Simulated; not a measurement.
`[SiH3]N[SiH2][GaH2]` + H–F → `F[SiH2]N[SiH3]` + `[GaH3]` at 500 K and 1 bar (cleavage of the Si–Ga bond).

Isolated molecules relaxed with PBE0-D4/def2-TZVP; ΔE leaves out vibrations. CCSD(T)/CBS is the MP2 limit (def2-TZVPP, def2-QZVPP) plus CCSD(T) − MP2 in def2-TZVPP, frozen cores. This one scheme is used for every species. For Ga outer-core shells are correlated without core-valence functions, which leaves a few kJ/mol of doubt a bond. Scalar relativity is left out up to krypton. Each species was taken in one conformer, which may not be the lowest.

```
              species  CCSD(T)/CBS energy (Eh)  H − E (kJ/mol)  S (J/(mol·K))
`[SiH3]N[SiH2][GaH2]`              -2561.63827           245.4          465.6
                  H–F               -100.39570            39.4          188.7
     `F[SiH2]N[SiH3]`               -736.37696           207.5          402.5
             `[GaH3]`              -1925.70545            69.3          243.1
```

H − E and S are ideal-gas, rigid-rotor, harmonic terms from PBE0-D4/def2-TZVP, for one conformer and one mirror image of each species. 1 Eh = 2625.50 kJ/mol, R = 8.31446 J/(mol·K).

Question: By hand: ΔE, ΔH, ΔS and ΔG.

Answer: ΔE = (-736.37696) + (-1925.70545) − (-2561.63827) − (-100.39570) = -0.04844 Eh = -127.2 kJ/mol. Δ(H − E) = 207.5 + 69.3 − 245.4 − 39.4 = -8.0, so ΔH = -135.2 kJ/mol. ΔS = 402.5 + 243.1 − 465.6 − 188.7 = -8.7 J/(mol·K). ΔG = -135.2 − 500 × (-8.7)/1000 = -130.8 kJ/mol.

Question: By hand: the equilibrium constant, and the temperature at which ΔG would vanish if ΔH and ΔS stayed fixed.

Answer: log₁₀ K = −ΔG/(RT ln 10) = 13.7. ΔG = 0 at ΔH/ΔS = 15540 K, far beyond where these terms or the molecules hold.

The number of gas molecules stays the same, so ΔS is small and ΔH decides. A doubt of 5 kJ/mol in ΔE shifts log₁₀ K by 0.5 here. Other conformers and mirror images would add mixing entropy, several J/(mol·K) or more a flexible species. Modes under 60 cm⁻¹, often nearly free rotors, make the harmonic entropy too high. These are equilibria of isolated gas molecules and say nothing of rates. Largest T1 diagnostic: 0.013 (customary marks: 0.02 for closed shells, 0.045 for open ones).

Wall times of runs on species here (2 to 12 atoms): CCSD(T)/def2-TZVPP single point (4 runs), 0.25 s to 5.1 min each on 2 to 4 threads, plus one NVIDIA H100 GPU for one of the runs; PBE0-D4/def2-TZVP relaxation (4 runs), 0.76 s to 2.3 min each on 2 to 4 threads, plus one NVIDIA H100 GPU for one of the runs; CCSD(T)/def2-QZVPP single point (3 runs), 0.75 to 29 s each on 2 threads, plus one NVIDIA H100 GPU for one of the runs; MP2/def2-QZVPP single point, 51 s on 4 threads. They ran on AMD EPYC 7R13 or Arm Neoverse V1 (where recorded). Some hosts and some GPUs were shared, and the program was a development build.
